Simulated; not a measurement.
Correlation energies from several functionals, in hartree. Species: H 1s1; Lr+ [Rn] 5f14 7s2; Hs2+ [Rn] 5f14 6d5 7s1; He+ 1s1. Calculated with a radial shooting solver on a logarithmic mesh with Libxc functionals: non-relativistic Kohn-Sham, exchange-only B88, spin-polarised, spherical densities, point nucleus. Every spin shell is full or empty, so the densities are truly spherical. Functionals are evaluated on that one density, not self-consistently.

| functional | H | Lr+ | Hs2+ | He+ |
|---|---|---|---|---|
| PW92 | -0.021969 | -11.047 | -11.557 | -0.029382 |
| VWN5 | -0.021929 | -11.090 | -11.602 | -0.029324 |
| PZ | -0.022110 | -11.062 | -11.567 | -0.029505 |
| Chachiyo | -0.021996 | -10.937 | -11.440 | -0.029157 |
| PBE | -0.0056752 | -6.6537 | -6.9895 | -0.0060707 |
| LYP | 0 | -5.6804 | -5.8868 | 0 |
| OP (B88) | 0 | -5.5950 | -5.8054 | 0 |
| SCAN | 0 | -6.7291 | -7.0456 | 0 |
| r2SCAN | 0 | -6.7336 | -7.0451 | 0 |
| B95 | 0 | -8.3345 | -8.7515 | 0 |
| Tao-Mo | 0 | -6.5356 | -6.8653 | 0 |

Run times: 4 timed runs behind this took 0.05 to 0.35 s of wall time each, on one thread (processor not recorded).
